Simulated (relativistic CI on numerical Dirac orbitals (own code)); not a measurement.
What each ingredient does to the levels of U XLIII

Base calculation: Dirac-Coulomb-Breit CI, orbitals from a KLI potential per configuration, model QED, unscaled Slater integrals.

Configurations in the expansion (outside the closed core [Ar] 3d10): 4s2.4p6.4d10.4f4, 4s2.4p6.4d10.4f3.5s, 4s2.4p5.4d10.4f5, 4s2.4p6.4d10.4f2.5s2, 4s.4p6.4d10.4f5, 4s2.4p6.4d10.4f2.5s.5p, 4s2.4p6.4d10.4f3.5d, 4s2.4p6.4d10.4f2.5p2, 4s2.4p6.4d9.4f3.5s2, 4s2.4p6.4d10.4f3.6s. Levels of other configurations are missing.

Variants: (1) P86 correlation estimate; (2) one mean potential for all configurations; (3) only the first configuration. Shifts of the energy above 4s2.4p6.4d10.4f4 5I_4, in cm⁻¹, for the lowest level and the first level of each name with at least 55 % of one term (blank where a level changes its place among those of its configuration and J or its character, or is not in the variant):

```json
{"Level": "4s2.4p6.4d10.4f4 5I_4", "Base": "0", "Δ(1)": "0", "Δ(2)": "0", "Δ(3)": "0"}
{"Level": "4s2.4p6.4d10.4f4 5I_5", "Base": "84389", "Δ(1)": "0", "Δ(2)": "-231", "Δ(3)": "-330"}
{"Level": "4s2.4p6.4d10.4f4 5F_1", "Base": "123794", "Δ(1)": "0", "Δ(2)": "-131", "Δ(3)": "+839"}
{"Level": "4s2.4p6.4d10.4f4 5D_1", "Base": "219415", "Δ(1)": "+1", "Δ(2)": "+26", "Δ(3)": "+2928"}
{"Level": "4s2.4p6.4d10.4f4 3P_1", "Base": "253444", "Δ(1)": "+1", "Δ(2)": "-280", "Δ(3)": "+1435"}
{"Level": "4s2.4p6.4d10.4f4 3M_9", "Base": "259688", "Δ(1)": "0", "Δ(2)": "-293", "Δ(3)": "-390"}
{"Level": "4s2.4p6.4d10.4f4 3L_8", "Base": "261258", "Δ(1)": "0", "Δ(2)": "-298", "Δ(3)": "-108"}
{"Level": "4s2.4p6.4d10.4f4 3I_6", "Base": "274627", "Δ(1)": "0", "Δ(2)": "-255", "Δ(3)": "+1082"}
{"Level": "4s2.4p6.4d10.4f4 3M_10", "Base": "298588", "Δ(1)": "0", "Δ(2)": "-256", "Δ(3)": "+47"}
{"Level": "4s2.4p6.4d10.4f4 3L_9", "Base": "367513", "Δ(1)": "0", "Δ(2)": "-495", "Δ(3)": "-304"}
```

At this charge energies of transitions that change n are usually good to better than 1 %, and those within a shell (Δn = 0) to a few per cent.

Ionisation energy from one configuration of each of the two ions, the ground ones as tabulated or assumed: base 1988.59 eV; P86 correlation estimate 1990.8 eV. The NIST ASD value (theoretical) is 1990 ± 100 eV.

LS names give the leading component of a level, which can be under half, so a name can repeat, a term be missing and a line seem to break the LS rules.

Cost: 4 timed runs behind this took 0.08 to 1.4 s of wall time each, on one thread (processor not recorded).
